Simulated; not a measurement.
Computed with an electronic-structure code on PBE0-D4/def2-TZVP structures; ΔE is electronic, products minus reactants. CCSD(T)/CBS adds triple-zeta CCSD(T) − MP2 to the extrapolated MP2 energy (def2 sets, frozen cores). This one scheme is used for every species. DFT in def2-TZVPP. B3LYP here is the variant with VWN-RPA as its local correlation; programs differ in this. For Ge outer-core shells are correlated without core-valence functions, which leaves a few kJ/mol of doubt a bond. Scalar relativity is left out up to krypton. One conformer a species, not always the lowest.

Consider the ligand exchange at the Si–O bond: `COB(S)O[SiH3]` + `[OH][GeH2][OH]` → `[OH][GeH2][O][SiH3]` + `COB(O)S`.

Problem. Is it downhill or uphill in electronic energy at CCSD(T)/CBS, and by how much? (An estimate is asked.)

Solution. The calculation gave: Downhill: ΔE = -4.4 kcal/mol.

Problem. What do these levels give: PBE-D4, PBE0-D4, B3LYP-D4, ωB97X-V, ωB97M-V, r2SCAN, PBE0, MP2/def2-TZVPP, HF/def2-QZVPP, SCS-MP2/def2-QZVPP, MP2/CBS(def2), CCSD/CBS(def2)? (An estimate is asked.)

Solution. Computed: PBE-D4 -3.9, PBE0-D4 -4.3, B3LYP-D4 -3.9, ωB97X-V -4.6, ωB97M-V -4.6, r2SCAN -4.6, PBE0 -4.5, MP2/def2-TZVPP -4.8, HF/def2-QZVPP -5.1, SCS-MP2/def2-QZVPP -4.6, MP2/CBS(def2) -4.4, CCSD/CBS(def2) -4.5 kcal/mol.

Largest T1 diagnostic among the species: 0.012.

Wall times of runs on species here (7 to 13 atoms): B97M-V/def2-TZVPP single point, 2.3 s on 2 threads; PBE0-D4/def2-TZVP relaxation (4 runs), 13 to 85 s each on 2 to 4 threads, plus one NVIDIA H100 GPU for 2 of the runs. They ran on AMD EPYC 7R13 or Arm Neoverse V1 (where recorded). Some hosts and some GPUs were shared with other jobs. The program was a development build.
